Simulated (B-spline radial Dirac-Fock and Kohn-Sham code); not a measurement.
# Lr: scattering cross sections and density moments

System: neutral lawrencium in the configuration [Rn] 5f14 6d1 7s1 7p1 (not the ground configuration).

Level of theory: Dirac-Fock orbitals of the configuration average with a finite nucleus; a radial B-spline solver.

```
Sum of ⟨r⟩                          : 60.92 bohr
Sum of ⟨r²⟩                         : 108.5 bohr²
Sum of ⟨1/r⟩                        : 976.50 per bohr
Langevin diamagnetic susceptibility : -85.9 × 10⁻⁶ cm³/mol
Lamb shielding (α²/3)Σ⟨1/r⟩         : 17330 ppm
```

Coherent scattering is the Thomson cross section weighted by f₀², without anomalous dispersion; incoherent scattering is Klein-Nishina weighted by S. The Lamb formula is the non-relativistic shielding expression. Electron correlation is left out.

```csv
hν (keV),coherent (b),incoherent (b),incoherent per electron (b)
1,6773,1.643,0.0160
8.0478,3343,15.32,0.149
20,1401,28.12,0.273
30,836.3,33.58,0.326
100,135.5,41.41,0.402
200,41.42,38.00,0.369
500,7.854,28.80,0.280
1000,2.112,21.45,0.208
```

Incoherent scattering overtakes coherent scattering between 200 and 500 keV.

Values without a named source are computed, but for edge energies of neutral atoms, which are taken from tables.
